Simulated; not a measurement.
One change: `C[N]([SiH3])[GaH2]` becomes `F[SiH2][N]([SiH3])[GaH2]`.

PBE0-D4/def2-TZVP geometries, multiplicity 1. Each molecule was computed in one conformer, which needn't be the lowest.

Scalar relativity is left out up to krypton.

```json
{"property": "HOMO–LUMO gap (ωB97M-V/def2-TZVPP) / eV", "`C[N]([SiH3])[GaH2]`": "9.91"}
{"property": "size of the dipole moment (ωB97M-V/def2-TZVPP) / D", "`C[N]([SiH3])[GaH2]`": "0.86"}
{"property": "size of the dipole moment (B3LYP/def2-TZVPP) / D", "`C[N]([SiH3])[GaH2]`": "0.83"}
{"property": "HOMO energy (ωB97M-V/def2-TZVPP) / eV", "`C[N]([SiH3])[GaH2]`": "-9.35"}
{"property": "LUMO energy (ωB97M-V/def2-TZVPP) / eV", "`C[N]([SiH3])[GaH2]`": "0.56"}
{"property": "LUMO energy (PBE/def2-TZVPP) / eV", "`C[N]([SiH3])[GaH2]`": "-1.87"}
```

What does the change do to each property? (Best estimate.)

Computed: 
```json
{"property": "HOMO–LUMO gap (ωB97M-V/def2-TZVPP) / eV", "`F[SiH2][N]([SiH3])[GaH2]`": "10.54", "shift": "0.63"}
{"property": "size of the dipole moment (ωB97M-V/def2-TZVPP) / D", "`F[SiH2][N]([SiH3])[GaH2]`": "1.87", "shift": "1.01"}
{"property": "size of the dipole moment (B3LYP/def2-TZVPP) / D", "`F[SiH2][N]([SiH3])[GaH2]`": "1.83", "shift": "1.00"}
{"property": "HOMO energy (ωB97M-V/def2-TZVPP) / eV", "`F[SiH2][N]([SiH3])[GaH2]`": "-10.47", "shift": "-1.12"}
{"property": "LUMO energy (ωB97M-V/def2-TZVPP) / eV", "`F[SiH2][N]([SiH3])[GaH2]`": "0.07", "shift": "-0.49"}
{"property": "LUMO energy (PBE/def2-TZVPP) / eV", "`F[SiH2][N]([SiH3])[GaH2]`": "-2.40", "shift": "-0.53"}
```

With PBE0 the HOMO falls by 1.12 eV and the LUMO falls by 0.50 eV, so the gap widens by about 0.62 eV. PBE moves the HOMO by -1.05 eV and ωB97M-V by -1.12 eV. Dipoles are sizes alone; their direction can turn.

Positive LUMOs are unbound, so they and the gaps depend on the basis.

B3LYP here is the variant with VWN-RPA as its local correlation; programs differ in this.

Wall times of runs on species here (12 atoms): PBE0-D4/def2-TZVPP single point (2 runs), 4.2 to 13 s each on 2 to 4 threads, plus one NVIDIA H100 GPU for one of the runs; B97M-V/def2-TZVPP single point, 11 s on 4 threads; PBE0-D4/def2-TZVP relaxation (2 runs), 30 s to 2.9 min each on 2 to 4 threads, plus one NVIDIA H100 GPU for one of the runs; PBE0-D4/def2-TZVP vibrational analysis, 2.7 min on 4 threads. They ran on AMD EPYC 7R13 or Arm Neoverse V2. The hosts and some GPUs were shared with other jobs. The program was a development build.
